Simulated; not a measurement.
Question: Coherent X-ray form factor from a spherical all-electron density. Calculated with a radial shooting solver on a logarithmic mesh with Libxc functionals: Dirac Kohn-Sham, RPBE, spin-unpolarised, spherical densities, finite nucleus; Fermi nuclear charge, rms radius of each element as measured or else 0.836 A^(1/3) + 0.57 fm.

sin(theta)/lambda (1/angstrom)  f0 (electrons)
0.05                                    93.617
0.1                                     90.129
0.15                                    85.711
0.2                                     81.074
0.25                                    76.493
0.3                                     72.107
0.4                                     64.265
0.5                                     57.787
0.6                                     52.416
0.8                                     43.904
1                                       37.430
1.25                                    31.177
1.5                                     26.175
2                                       18.991

The species is in the configuration that NIST lists as its ground one. Which atom or ion scatters so?

Answer: The curium ion Cm+, [Rn] 5f7 7s2. Extrapolating in s^2 from the first two rows gives f0(0) = 94.8, near the electron count 95; among species with that count, the fall with angle is slower the higher Z, and the table is that of Z = 96; from so few rows the species is fixed only to a neighbour or two.

Cost: the calculation behind this took 0.28 s on one thread (processor not recorded).
